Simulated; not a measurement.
Species: Sb. Configuration: [Kr] 4d9 5s2 5p3 4f1 (not the ground configuration).

All-electron calculation, Dirac Kohn-Sham, LDA (Slater exchange, Perdew-Wang correlation), spin-unpolarised, spherical densities, finite nucleus; open shells fill j = l - 1/2 first; Fermi nuclear charge, rms radius 4.6802 fm. Program: a radial shooting solver on a logarithmic mesh with Libxc functionals.

Energy parts (hartree):
part                        energy
total                  -6476.41536
kinetic                 6832.27904
electron-nucleus      -15707.25006
Hartree                 2562.96320
exchange-correlation    -164.40755

Orbitals (lengths in bohr, moments of r in powers of bohr; r(max) is where P^2 peaks):
orbital  occ.  eigenvalue (hartree)     <r^2>      <r^4>   r(max)      <r>
1s1/2       2             -1112.150  0.001096  3.135e-06  0.01836  0.02845
2s1/2       2             -169.7098   0.01770  0.0005403   0.1039   0.1223
2p1/2       2             -158.8979   0.01312  0.0003467  0.07984   0.1033
2p3/2       4             -149.6575   0.01442  0.0004102  0.08446   0.1088
3s1/2       2             -33.70046    0.1252    0.02393   0.3005   0.3308
3p1/2       2             -29.27341    0.1199    0.02303   0.2866   0.3211
3p3/2       4             -27.56807    0.1283    0.02627   0.2971   0.3325
3d3/2       4             -19.71997    0.1093    0.02202   0.2422   0.3034
3d5/2       6             -19.36503    0.1118    0.02294   0.2452   0.3070
4s1/2       2              -5.96602    0.7009     0.7275   0.7212   0.7871
4p1/2       2              -4.45849    0.7797     0.9328   0.7432   0.8265
4p3/2       4              -4.13453    0.8347      1.070   0.7677   0.8552
4d3/2       4              -1.73286     1.172      2.399   0.8341   0.9984
4d5/2       5              -1.68455     1.200      2.523   0.8430    1.010
4f5/2       1              -0.01606     326.6     146600    16.14    17.29
4f7/2       0              -0.01606     326.6     146600    16.14    17.29
5s1/2       2              -0.78073     4.850      35.78    1.814    2.072
5p1/2       2              -0.45705     6.897      75.64    2.090    2.459
5p3/2       1              -0.42445     7.450      88.20    2.172    2.556
5d3/2       0              -0.08079     27.92       1591    3.618    4.804
5d5/2       0              -0.07919     28.78       1695    3.663    4.876
5f5/2       0              -0.00053      1071    1916000    29.62    30.24
5f7/2       0              -0.00053      1071    1916000    29.62    30.24
6s1/2       0              -0.12114     36.46       2101    4.859    5.655
6p1/2       0              -0.06719     74.98       9139    6.622    8.069
6p3/2       0              -0.06428     81.77      10740    6.996    8.438

The highest occupied level is 4f5/2 at -0.437 eV. The configuration is held as typed, so some empty levels lie below it. The electron density at the nucleus is 2.081e+05 e/bohr^3. The density falls to 0.001 e/bohr^3 at r = 4.28 bohr.

Time and hardware: the calculation behind this took 0.18 s of wall time on one thread (processor not recorded).
